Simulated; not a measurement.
Species: Am V. Configuration: [Rn] 5f5.

All-electron calculation, scalar-relativistic Kohn-Sham, r2SCAN, spin-polarised, spherical densities, finite nucleus; open shells are filled with parallel spins first (spin-orbit coupling, left out, can overturn this in heavy ions); meta-GGA in the generalised Kohn-Sham scheme; Fermi nuclear charge, rms radius 5.9048 fm. Program: a radial shooting solver on a logarithmic mesh with Libxc functionals.

Energy parts (hartree):
part                       energy
total                 -30367.0193
kinetic                36161.9551
electron-nucleus      -77135.4217
Hartree                11105.6374
exchange-correlation    -499.1901

Orbitals (lengths in bohr, moments of r in powers of bohr; r(max) is where P^2 peaks):
| orbital | occ. | eigenvalue (hartree) | <r> | r(max) | <r^4> | <r^2> |
|---|---|---|---|---|---|---|
| 1s up | 1 | -4615.081 | 0.01301 | 0.007661 | 1.651e-07 | 0.0002390 |
| 1s down | 1 | -4615.081 | 0.01301 | 0.007661 | 1.651e-07 | 0.0002390 |
| 2s up | 1 | -876.3809 | 0.05458 | 0.04594 | 0.00002223 | 0.003553 |
| 2s down | 1 | -876.3813 | 0.05458 | 0.04594 | 0.00002223 | 0.003553 |
| 2p up | 3 | -720.3109 | 0.05131 | 0.03961 | 0.00002091 | 0.003232 |
| 2p down | 3 | -720.3109 | 0.05131 | 0.03961 | 0.00002091 | 0.003232 |
| 3s up | 1 | -225.3739 | 0.1408 | 0.1302 | 0.0007809 | 0.02273 |
| 3s down | 1 | -225.3417 | 0.1408 | 0.1302 | 0.0007808 | 0.02273 |
| 3p up | 3 | -182.2357 | 0.1458 | 0.1338 | 0.0009552 | 0.02469 |
| 3p down | 3 | -182.2019 | 0.1458 | 0.1338 | 0.0009550 | 0.02469 |
| 3d up | 5 | -146.4493 | 0.1329 | 0.1097 | 0.0007425 | 0.02065 |
| 3d down | 5 | -146.4237 | 0.1329 | 0.1097 | 0.0007422 | 0.02064 |
| 4s up | 1 | -60.03000 | 0.3039 | 0.2896 | 0.01548 | 0.1041 |
| 4s down | 1 | -60.01501 | 0.3040 | 0.2896 | 0.01550 | 0.1042 |
| 4p up | 3 | -45.90487 | 0.3284 | 0.3107 | 0.02180 | 0.1224 |
| 4p down | 3 | -45.89531 | 0.3284 | 0.3108 | 0.02180 | 0.1224 |
| 4d up | 5 | -32.22897 | 0.3403 | 0.3136 | 0.02721 | 0.1332 |
| 4d down | 5 | -32.21695 | 0.3403 | 0.3136 | 0.02718 | 0.1332 |
| 4f up | 7 | -18.00062 | 0.3339 | 0.2713 | 0.02986 | 0.1301 |
| 4f down | 7 | -17.97413 | 0.3338 | 0.2714 | 0.02974 | 0.1300 |
| 5s up | 1 | -14.83154 | 0.6287 | 0.5985 | 0.2722 | 0.4414 |
| 5s down | 1 | -14.73898 | 0.6265 | 0.5970 | 0.2685 | 0.4384 |
| 5p up | 3 | -10.42124 | 0.7075 | 0.6654 | 0.4478 | 0.5611 |
| 5p down | 3 | -10.29156 | 0.7046 | 0.6633 | 0.4416 | 0.5569 |
| 5d up | 5 | -5.86919 | 0.8213 | 0.7461 | 0.8773 | 0.7649 |
| 5d down | 5 | -5.70939 | 0.8187 | 0.7435 | 0.8740 | 0.7611 |
| 5f up | 5 | -1.69466 | 1.173 | 0.9336 | 4.866 | 1.630 |
| 5f down | 0 | -1.53544 | 1.196 | 0.9329 | 5.523 | 1.710 |
| 6s up | 1 | -3.48121 | 1.349 | 1.252 | 5.788 | 2.027 |
| 6s down | 1 | -3.35296 | 1.369 | 1.260 | 6.186 | 2.088 |
| 6p up | 3 | -2.34295 | 1.617 | 1.478 | 12.18 | 2.919 |
| 6p down | 3 | -2.25513 | 1.645 | 1.493 | 13.07 | 3.020 |

The highest occupied level is 5f up at -46.114 eV. For comparison, the ionisation energy in NIST's Atomic Spectra Database is 50 eV (theoretical). In exact Kohn-Sham theory the highest level is minus the ionisation energy, but local and semilocal functionals leave it too shallow, through self-interaction and a potential that decays too fast; potentials with the right tail come closer. The electron density at the nucleus is 8.749e+06 e/bohr^3 (large components only). The density falls to 0.001 e/bohr^3 at r = 3.30 bohr. Spin moment in Bohr magnetons: 5.

Cost: the run behind this took 0.33 s (wall time) on one thread (processor not recorded).
